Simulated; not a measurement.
Cm XI, 86 electrons, occupied as [Rn] (not the ground configuration). Calculated with a radial shooting solver on a logarithmic mesh with Libxc functionals: scalar-relativistic Kohn-Sham, BLYP, spin-polarised, spherical densities, finite nucleus; Fermi nuclear charge, rms radius 5.8153 fm.

X-ray form factor f0, the Fourier transform of the density (f0(0) = 86):

sin(theta)/lambda (1/angstrom),f0 (electrons)
0.05,85.434
0.1,83.798
0.15,81.269
0.2,78.096
0.25,74.550
0.3,70.878
0.4,63.854
0.5,57.764
0.6,52.601
0.8,44.135
1,37.400
1.25,30.944
1.5,25.972
2,18.879

Timing: the run behind this took 0.25 s on one thread (processor not recorded).
